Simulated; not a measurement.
`BC1(C)CC1` + `OC(F)Cl` → `BOC(F)Cl` + `CC1CC1`  (ligand exchange at a B–C bond)

Program: an electronic-structure code. Geometries: PBE0-D4/def2-TZVP. ΔE: electronic, gas phase. CCSD(T)/CBS adds triple-zeta CCSD(T) − MP2 to the extrapolated MP2 energy (def2 sets, frozen cores). DFT in def2-TZVPP. B3LYP here is the variant with VWN-RPA as its local correlation; programs differ in this. One conformer a species, not always the lowest.

```tsv
level	ΔE (kcal/mol)	difference from CCSD(T)/CBS
PBE-D4	-22.0	1.5
PBE0-D4	-22.7	0.8
B3LYP-D4	-24.4	-0.9
ωB97X-V	-24.1	-0.6
ωB97M-V	-23.7	-0.2
B2PLYP	-24.9	-1.4
r2SCAN	-23.0	0.5
PBE0	-23.1	0.4
HF/def2-TZVPP	-27.5	-4.0
MP2/def2-TZVPP	-23.4	0.1
SCS-MP2/def2-TZVPP	-24.5	-1.0
CCSD/def2-TZVPP	-24.9	-1.4
CCSD(T)/def2-TZVPP	-24.3	-0.8
HF/def2-QZVPP	-27.7	-4.2
MP2/def2-QZVPP	-23.1	0.4
HF/CBS(def2)	-27.7	-4.2
CCSD(T)/CBS	-23.5	0
```

Largest T1 diagnostic among the species: 0.013.

In def2-TZVPP, CCSD(T) changes the Hartree–Fock value by +3.2 kcal/mol (the triples alone add +0.6 kcal/mol) and MP2 changes it by +4.0 kcal/mol. The D4 term adds +0.9 kcal/mol with B3LYP and +0.5 kcal/mol with PBE0; it sums over pairs of atoms, weighted by their polarisabilities, and B3LYP, whose exchange is more repulsive, gets the larger term.

CCSD(T)/CBS has its own doubt, a few kJ/mol and more with outer-core shells, so smaller differences from it don't rank the levels.

Wall-clock times of runs on species here (6 to 14 atoms): PBE-D4/def2-TZVPP single point (4 runs), 1.5 to 3.8 s each; wB97X-V/def2-TZVPP single point (4 runs), 4.7 to 12 s each; MP2/def2-QZVPP single point (4 runs), 8.5 to 33 s each; CCSD(T)/def2-TZVPP single point (4 runs), 29 s to 8 min each. They ran on 2 to 4 threads of Arm Neoverse V1 or Arm Neoverse V2. The hosts were shared with other jobs. The program was a development build.
